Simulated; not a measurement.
Coupled-cluster run, C₆H₁₄S, SMILES `CC(C)C(C)(C)S`.

```yaml
crystal:
  periodic: [false, false, false]
  atoms:
    - {symbol: C, position_ang: [0.533126, -0.944431, -1.483554]}
    - {symbol: C, position_ang: [0.541224, -0.684618, 0.020598]}
    - {symbol: C, position_ang: [-0.087830, -1.866438, 0.744659]}
    - {symbol: C, position_ang: [-0.091921, 0.676841, 0.398517]}
    - {symbol: C, position_ang: [0.518970, 1.814565, -0.409439]}
    - {symbol: C, position_ang: [-1.607704, 0.686894, 0.232558]}
    - {symbol: S, position_ang: [0.183859, 1.021100, 2.185053]}
    - {symbol: H, position_ang: [-0.484650, -0.958777, -1.883571]}
    - {symbol: H, position_ang: [0.972666, -1.923282, -1.689460]}
    - {symbol: H, position_ang: [1.107150, -0.203840, -2.041547]}
    - {symbol: H, position_ang: [1.591155, -0.619870, 0.334361]}
    - {symbol: H, position_ang: [-1.094251, -2.070710, 0.369037]}
    - {symbol: H, position_ang: [0.507754, -2.767214, 0.579615]}
    - {symbol: H, position_ang: [-0.149764, -1.691655, 1.819621]}
    - {symbol: H, position_ang: [0.174791, 2.776816, -0.028357]}
    - {symbol: H, position_ang: [0.232928, 1.743123, -1.462072]}
    - {symbol: H, position_ang: [1.610988, 1.797656, -0.353517]}
    - {symbol: H, position_ang: [-2.095835, -0.035826, 0.888169]}
    - {symbol: H, position_ang: [-1.875979, 0.447982, -0.799291]}
    - {symbol: H, position_ang: [-2.008086, 1.676435, 0.461729]}
    - {symbol: H, position_ang: [1.521415, 1.125237, 2.116910]}
basis:
  gaussian: {orbitals: def2-SVP}
correlation: {method: ccsd_t}
```

```sh
$ dft run in.yaml --threads 2 --pin off --events-out ev --progress --plain --max-ram 32768MiB --backend cuda --devices 0, --max-vram 18GiB
```

Output of the program, abridged:

```
Functional definition: HF
1758 factors; integrals over basis functions are off by at most 1.5e-3 eV
mean field evaluation 1: about -17209.2031 eV, gradient 3.8e1 eV
mean field evaluation 2: about -17209.2125 eV, gradient 3.8e1 eV
mean field evaluation 4: about -17213.7634 eV, gradient 4.4e0 eV
mean field evaluation 8: about -17213.8288 eV, gradient 2.1e-4 eV
mean field -17213.82878202 eV, -632.5965397869 hartree, gradient 1.2e-6 eV, S^2 0.000000; 0 other end points of the search recorded, 0 dependent functions left out
11 core orbitals not correlated: weight in the atoms' cores, before any rotation towards them, 1.000 or more for the frozen orbitals, at most 0.000 for the correlated occupied ones
reference -17213.82878202 eV, -632.5965397869 hartree; 22, 22 occupied and 139, 139 virtual orbitals, 1758 factors
second order -27.64374717 eV of doubles, -0.00000000 eV of singles
cycle   1  -29.28107211 eV  change    -1.6e0 eV  update   1.1e-1
cycle   2  -30.05270196 eV  change   -7.7e-1 eV  update   3.0e-2
cycle   3  -30.15832570 eV  change   -1.1e-1 eV  update   1.0e-2
cycle   4  -30.16136123 eV  change   -3.0e-3 eV  update   2.6e-3
cycle   5  -30.16269271 eV  change   -1.3e-3 eV  update   7.3e-4
cycle   6  -30.16274171 eV  change   -4.9e-5 eV  update   2.0e-4
cycle   7  -30.16274208 eV  change   -3.7e-7 eV  update   6.5e-5
cycle   8  -30.16275650 eV  change   -1.4e-5 eV  update   2.3e-5
perturbative correction -0.95191966 eV, -0.0349824023 hartree
Total energy: -17244.94345818 eV, -633.7399830456 hartree
```

It took 2.8 s on 2 threads of an AMD EPYC 7R13 on a shared host and a share of an NVIDIA H100 80 GB, with 0.82 GiB of host memory at the peak.

The correlation energy is -31.115 eV, 3.1 % of it from (T); the T1 diagnostic reads 0.0077.
